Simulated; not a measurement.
Consider the substitution at a C–Si bond: `N[SiH2]CBCl` + NH₃ → `NCBCl` + `N[SiH3]`.

Gas-phase electronic energies from the program, PBE0-D4/def2-TZVP geometries. CBS: MP2 limit from def2 TZ/QZ plus the TZ coupled-cluster correction, frozen cores. This one scheme is used for every species. DFT in def2-TZVPP. B3LYP here is the variant with VWN-RPA as its local correlation; programs differ in this. One conformer a species, not always the lowest.

`N[SiH2]CBCl`:

Cartesian coordinates in Å:
```
N 0.315 1.839 0.128
Si -0.872 0.603 0.245
C -0.023 -1.057 0.557
B 0.909 -1.380 -0.613
Cl 0.349 -2.324 -1.984
H 1.045 1.791 -0.565
H 0.053 2.795 0.306
H -1.748 0.433 -0.951
H -1.737 0.957 1.400
H 0.520 -0.918 1.496
H -0.836 -1.779 0.679
H 2.025 -0.961 -0.697
```

NH₃:

Cartesian coordinates in Å:
```
N 0.225 -0.013 0.169
H 0.484 0.187 -0.790
H -0.289 -0.885 0.162
H -0.421 0.711 0.459
```

`NCBCl`:

Z-matrix (Å, degrees):
```
C
B 1 1.549
N 1 1.444 2 117.7
H 1 1.100 2 106.9 3 124.8
H 1 1.112 2 102.2 3 -126.9
Cl 2 1.749 1 121.6 3 11.9
H 2 1.193 1 121.4 3 -171.1
H 3 1.011 1 111.5 2 -38.9
H 3 1.010 1 112.1 2 -160.6
```

`N[SiH3]`:

Z-matrix (Å, degrees):
```
Si
N 1 1.720
H 1 1.486 2 107.9
H 1 1.494 2 116.0 3 -120.3
H 1 1.486 2 107.9 3 119.4
H 2 1.007 1 119.6 3 -168.6
H 2 1.007 1 119.6 3 49.2
```

```csv
level,ΔE (kJ/mol),difference from CCSD(T)/CBS
PBE-D4,104.7,-4.3
B2PLYP,102.2,-6.8
PBE0,101.5,-7.5
B3LYP,95.9,-13.1
HF/def2-TZVPP,90.3,-18.7
MP2/def2-TZVPP,113.5,4.5
CCSD(T)/def2-TZVPP,106.9,-2.1
HF/def2-QZVPP,90.2,-18.8
SCS-MP2/def2-QZVPP,107.1,-1.9
CCSD/CBS(def2),106.5,-2.5
CCSD(T)/CBS,109.0,0
```

Largest T1 diagnostic among the species: 0.011.

In def2-TZVPP, CCSD(T) changes the Hartree–Fock value by +16.6 kJ/mol (the triples alone add +2.4 kJ/mol) and MP2 changes it by +23.2 kJ/mol. The D4 term adds +7.2 kJ/mol with B3LYP and +4.3 kJ/mol with PBE0; it sums over pairs of atoms, weighted by their polarisabilities, and B3LYP, whose exchange is more repulsive, gets the larger term.

CCSD(T)/CBS has its own doubt, a few kJ/mol and more with outer-core shells, so smaller differences from it don't rank the levels.

Wall times of runs on species here (4 to 12 atoms): PBE0-D4/def2-TZVPP single point (4 runs), 0.46 to 2.6 s each; PBE-D4/def2-TZVPP single point (4 runs), 0.65 to 2.5 s each; PBE0-D4/def2-TZVP vibrational analysis (3 runs), 7.5 s to 1.7 min each; MP2/def2-QZVPP single point (2 runs), 16 to 19 s each; CCSD(T)/def2-QZVPP single point (2 runs), 10 to 49 s each; CCSD(T)/def2-TZVPP single point (4 runs), 1.6 to 99 s each. They ran on 2 to 4 threads of various AMD EPYC, Arm Neoverse and Intel Xeon processors. The hosts were shared, and the program was a development build.
